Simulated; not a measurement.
Born–Oppenheimer molecular dynamics of F$_{2}$H$_{4}$N$_{2}$Si (9 atoms, charge 0, multiplicity 1). It starts at the highest image of a converged band, a first-order saddle point between two minima.

These are results of RKS PBE0-D4/def2-SVP, not measurements.

```
ensemble                      : NVE (velocity Verlet)
time step                     : 0.5 fs
steps asked                   : 200
starting velocities drawn for : 100 K
seed                          : 5064
```

Frames 0.5 fs apart, positions in Å.

Velocities at 60.0 fs (Å/ps):

```
Si 9.83 -1.08 -3.46
N -7.74 -0.54 11.09
N -4.17 1.24 0.79
H -54.79 -28.72 66.17
F 0.91 8.31 -4.24
F -2.89 -5.93 -3.58
H -3.81 -13.65 19.74
H -3.58 16.87 -5.86
H -8.70 1.24 -1.32
```

```xyz
9
Properties=species:S:1:pos:R:3 time_fs=60.0 energy_less_start_eV=-0.838 T=1028
Si -0.086 -0.062 0.496
N 1.499 0.068 -0.168
N -1.742 -0.069 -0.079
H -2.191 0.766 -0.725
F -0.173 1.056 1.615
F -0.352 -1.359 1.351
H 2.181 0.434 0.487
H 1.858 -0.493 -0.931
H -2.237 -0.594 0.666
9
Properties=species:S:1:pos:R:3 time_fs=60.5 energy_less_start_eV=-0.967 T=1168
Si -0.081 -0.062 0.494
N 1.495 0.068 -0.162
N -1.744 -0.069 -0.079
H -2.217 0.748 -0.688
F -0.172 1.060 1.613
F -0.353 -1.363 1.349
H 2.179 0.428 0.496
H 1.856 -0.485 -0.934
H -2.242 -0.593 0.664
9
Properties=species:S:1:pos:R:3 time_fs=61.0 energy_less_start_eV=-1.105 T=1318
Si -0.076 -0.063 0.492
N 1.491 0.068 -0.157
N -1.746 -0.067 -0.079
H -2.240 0.723 -0.646
F -0.172 1.064 1.611
F -0.354 -1.366 1.348
H 2.178 0.421 0.505
H 1.855 -0.476 -0.936
H -2.247 -0.589 0.660
9
Properties=species:S:1:pos:R:3 time_fs=61.5 energy_less_start_eV=-1.216 T=1438
Si -0.071 -0.063 0.490
N 1.486 0.068 -0.152
N -1.747 -0.066 -0.080
H -2.260 0.692 -0.599
F -0.171 1.069 1.609
F -0.356 -1.370 1.347
H 2.176 0.414 0.514
H 1.853 -0.467 -0.937
H -2.253 -0.584 0.653
9
Properties=species:S:1:pos:R:3 time_fs=62.0 energy_less_start_eV=-1.260 T=1484
Si -0.067 -0.064 0.488
N 1.482 0.067 -0.146
N -1.749 -0.064 -0.081
H -2.279 0.659 -0.550
F -0.170 1.074 1.607
F -0.357 -1.373 1.345
H 2.175 0.407 0.521
H 1.852 -0.457 -0.938
H -2.259 -0.577 0.644
9
Properties=species:S:1:pos:R:3 time_fs=62.5 energy_less_start_eV=-1.209 T=1429
Si -0.063 -0.064 0.487
N 1.477 0.067 -0.141
N -1.751 -0.062 -0.082
H -2.297 0.625 -0.501
F -0.169 1.079 1.606
F -0.358 -1.378 1.344
H 2.173 0.400 0.527
H 1.850 -0.447 -0.937
H -2.264 -0.569 0.634
9
Properties=species:S:1:pos:R:3 time_fs=63.0 energy_less_start_eV=-1.078 T=1288
Si -0.060 -0.064 0.485
N 1.473 0.066 -0.136
N -1.752 -0.061 -0.083
H -2.318 0.595 -0.454
F -0.168 1.084 1.604
F -0.359 -1.382 1.343
H 2.171 0.392 0.533
H 1.849 -0.436 -0.936
H -2.270 -0.562 0.624
9
Properties=species:S:1:pos:R:3 time_fs=63.5 energy_less_start_eV=-0.932 T=1132
Si -0.057 -0.065 0.483
N 1.469 0.066 -0.131
N -1.752 -0.060 -0.084
H -2.342 0.572 -0.411
F -0.167 1.089 1.603
F -0.359 -1.386 1.342
H 2.169 0.385 0.538
H 1.847 -0.425 -0.934
H -2.276 -0.555 0.614
9
Properties=species:S:1:pos:R:3 time_fs=64.0 energy_less_start_eV=-0.844 T=1037
Si -0.054 -0.065 0.482
N 1.465 0.066 -0.127
N -1.752 -0.060 -0.085
H -2.373 0.560 -0.375
F -0.165 1.094 1.602
F -0.360 -1.391 1.341
H 2.166 0.378 0.542
H 1.845 -0.414 -0.931
H -2.281 -0.551 0.605
9
Properties=species:S:1:pos:R:3 time_fs=64.5 energy_less_start_eV=-0.830 T=1018
Si -0.051 -0.065 0.480
N 1.461 0.065 -0.122
N -1.750 -0.060 -0.086
H -2.411 0.558 -0.344
F -0.164 1.099 1.600
F -0.361 -1.396 1.340
H 2.164 0.371 0.546
H 1.844 -0.403 -0.929
H -2.286 -0.548 0.597
9
Properties=species:S:1:pos:R:3 time_fs=65.0 energy_less_start_eV=-0.838 T=1022
Si -0.050 -0.065 0.479
N 1.457 0.065 -0.118
N -1.748 -0.061 -0.086
H -2.453 0.565 -0.318
F -0.162 1.105 1.599
F -0.361 -1.401 1.339
H 2.161 0.364 0.549
H 1.843 -0.392 -0.926
H -2.291 -0.549 0.592
9
Properties=species:S:1:pos:R:3 time_fs=65.5 energy_less_start_eV=-0.812 T=992
Si -0.048 -0.065 0.478
N 1.454 0.064 -0.114
N -1.746 -0.062 -0.087
H -2.496 0.578 -0.296
F -0.160 1.110 1.598
F -0.361 -1.405 1.338
H 2.158 0.357 0.551
H 1.842 -0.382 -0.924
H -2.295 -0.553 0.588
```

Of the whole run (100 fs, mean temperature of the second half 1186 K): The conserved energy stayed within 0.97 meV per atom of its start (net change -0.73 meV per atom), so the integration is sound. The system heated up, since it started high on the potential surface and ran downhill. A run of 0.1 ps of so small a system gives no equilibrium averages. The orbitals stay closed-shell, which can raise the energy where a bond breaks towards radicals; this wasn't checked here.

Time of the run: 6.3 min on 2 threads of Intel(R) Xeon(R) Platinum 8375C CPU @ 2.90GHz (Ice Lake), on a shared host, peak memory 0.21 GiB.
